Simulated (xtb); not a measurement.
Cl$_{4}$Zr (SMILES [Cl][Zr]([Cl])([Cl])[Cl]), singlet, from a rough starting geometry (GFN-xTB shapes and energies of metal compounds can be far from the true ones).

The xtb input:
```
$ xtb mol.xyz --gfn 2 --opt vtight --json

# file mol.xyz
5

Zr     0.00058962    -0.00859678     0.02634631
Cl     1.84472566    -0.57449539    -1.28762631
Cl     0.62251052     0.44256464     2.12410202
Cl    -0.95070854     1.78278618    -0.89646622
Cl    -1.48583639    -1.76557222     0.05933462
```

Question: What is the computed total energy at the end of the optimisation (GFN2-xTB (xtb 6.7.1))?

Answer: -20.0790 Eh

Question: Give the dipole moment at the level GFN2-xTB.

Answer: 0.00 D

Question: What HOMO-LUMO gap does GFN2-xTB give?

Answer: 3.13 eV
